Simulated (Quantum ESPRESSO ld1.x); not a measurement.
Task: These are the eigenvalues of the occupied orbitals of an atom or ion with whole-number occupations (eV). Calculated with ld1.x of Quantum ESPRESSO 7.5: scalar-relativistic Kohn-Sham, LDA (Slater exchange, VWN5 correlation), spin-polarised, spherical densities, point nucleus.

1s up: -126128
1s down: -126128
2s up: -24328.3
2s down: -24327.2
2p up: -20062.3
2p down: -20061.3
3s up: -6613.34
3s down: -6612.68
3p up: -5439.02
3p down: -5438.33
3d up: -4476.01
3d down: -4475.07
4s up: -2110.85
4s down: -2109.70
4p up: -1726.22
4p down: -1725.05
4d up: -1359.28
4d down: -1357.92
4f up: -977.689
4f down: -976.277
5s up: -863.475
5s down: -858.421
5p up: -732.938
5p down: -727.281
5d up: -597.531

Which element is it, and in what charge state? The configuration may be excited. Open shells, if any, are filled with parallel spins first.

Result: Z = 95, americium, charge +23: Am23+ in [Xe] 4f14 5d4. The list shows which subshells hold electrons but not how many an open one holds; the 1s level, -4635.1 hartree, gives Z - s = 96.3 by -(Z - s)^2/2, which with screening and relativity narrows Z to a few neighbours, and the depths of the outer levels then fix element, charge and occupations together.

Timing: the run behind this took 1 s of wall time on one thread (processor not recorded).
